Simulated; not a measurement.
`C=C(F)[SiH3]` + `BO` → `BOC(=C)[SiH3]` + H–F  (substitution at a C–F bond)

Computed with an electronic-structure code on PBE0-D4/def2-TZVP structures; ΔE is electronic, products minus reactants. CCSD(T)/CBS is the MP2 limit (def2-TZVPP, def2-QZVPP) plus CCSD(T) − MP2 in def2-TZVPP, frozen cores. This one scheme is used for every species. DFT in def2-TZVPP. B3LYP here is the variant with VWN-RPA as its local correlation; programs differ in this. Each species was taken in one conformer, which may not be the lowest.

```csv
level,ΔE (eV)
r2SCAN-D4,0.01
B3LYP-D4,-0.01
B2PLYP,0.02
SCS-MP2/def2-TZVPP,-0.07
MP2/def2-QZVPP,-0.16
HF/CBS(def2),0.13
MP2/CBS(def2),-0.17
CCSD/CBS(def2),-0.08
```

(1) What does CCSD(T)/CBS give? (Best estimate.)

Largest T1 diagnostic among the species: 0.014.

## Answers

(1) The program gave: -0.11 eV. The listed levels differ from it by 0.12, 0.10, 0.13, 0.04, -0.05, 0.24, -0.06, 0.03 eV.

From PBE to PBE0 (25 % exact exchange), in def2-TZVPP and without D4, ΔE moves by −0.04 eV. The D4 term adds −0.11 eV with B3LYP and −0.06 eV with PBE0; it sums over pairs of atoms, weighted by their polarisabilities, and B3LYP, whose exchange is more repulsive, gets the larger term. In def2-TZVPP, CCSD(T) changes the Hartree–Fock value by −0.21 eV (the triples alone add −0.03 eV) and MP2 changes it by −0.27 eV.

CCSD(T)/CBS has its own doubt, a few kJ/mol and more with outer-core shells, so smaller differences from it don't rank the levels.

Wall times of runs on species here (2 to 12 atoms): PBE0-D4/def2-TZVPP single point (4 runs), 0.15 to 2.8 s each; r2SCAN-D4/def2-TZVPP single point (4 runs), 0.5 to 4.2 s each; MP2/def2-QZVPP single point (2 runs), 15 to 21 s each; CCSD(T)/def2-TZVPP single point (4 runs), 0.25 s to 2 min each. They ran on 2 to 4 threads of AMD EPYC 7B13 or Arm Neoverse V2 (where recorded). Some hosts were shared, and the program was a development build.
